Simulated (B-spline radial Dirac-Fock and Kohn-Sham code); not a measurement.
Method: configuration-average Dirac-Fock orbitals. Computed with a radial B-spline solver.

Q: This computed X-ray form factor belongs to an atom or ion in its tabulated ground configuration. Which?

```csv
sin θ/λ (Å⁻¹),f₀
0.06,79.024
0.08,78.291
0.13,75.731
0.56,47.180
0.71,40.672
1.45,21.606
1.85,16.838
2.99,10.934
4.85,5.637
```

A: Po⁴⁺, with 80 electrons in [Xe] 4f14 5d10 6s2. f₀ tends to the number of electrons as s goes to zero, which the first rows give only roughly, and the rate of fall reflects the nuclear charge, 84.

Q: This computed X-ray form factor belongs to an atom or ion in its tabulated ground configuration. Which?

```
sin θ/λ (Å⁻¹)      f₀
          0.1  38.675
         0.18  37.964
         0.22  37.472
         0.33  35.713
         0.41  34.140
         0.61  29.663
         2.07  11.316
         3.11   6.443
         4.67   4.295
```

A: Tb²⁶⁺, with 39 electrons in [Kr] 4d3. f₀ tends to the number of electrons as s goes to zero, which the first rows give only roughly, and the rate of fall reflects the nuclear charge, 65.
